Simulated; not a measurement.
`F[SiH]1CC[SiH2]1` + H₂ → `C1C[SiH2][SiH2]1` + H–F  (hydrogenolysis of the Si–F bond)

Isolated molecules relaxed with PBE0-D4/def2-TZVP; ΔE leaves out vibrations. CBS: MP2 limit from def2 TZ/QZ plus the TZ coupled-cluster correction, frozen cores. This one scheme is used for every species.

| species | HF/def2-TZVPP energy (Eh) |
| --- | --- |
| `F[SiH]1CC[SiH2]1` | -757.25382 |
| H₂ | -1.13290 |
| `C1C[SiH2][SiH2]1` | -658.28048 |
| H–F | -100.06520 |

Q: Work out ΔE.

A: ΔE = (-658.28048) + (-100.06520) − (-757.25382) − (-1.13290) = 0.04104 Eh = +107.8 kJ/mol. CCSD(T)/CBS gives +104.7 kJ/mol.

Largest T1 diagnostic among the species: 0.012.

Leaving LDA and LC-ωPBE aside and taking each functional with its dispersion term where it has one, the values, not all of them listed here, spread over 14.5 kJ/mol, from HSE06-D4 to r2SCAN-D4. At CCSD(T), def2-SVP lies −15.2 kJ/mol from the extrapolated value and def2-TZVPP −2.7 kJ/mol. From r2SCAN to r2SCAN0 (25 % exact exchange), in def2-TZVPP and without D4, ΔE moves by −5.0 kJ/mol.

Wall times of runs on species here (2 to 12 atoms): PBE0-D4/def2-TZVPP single point (4 runs), 0.05 to 3 s each; PBE0-D4/def2-TZVP vibrational analysis (4 runs), 0.15 s to 3.3 min each. They ran on 2 to 4 threads of AMD EPYC 7R13 (where recorded). Some hosts were shared, so the times are rough. The program was a development build.
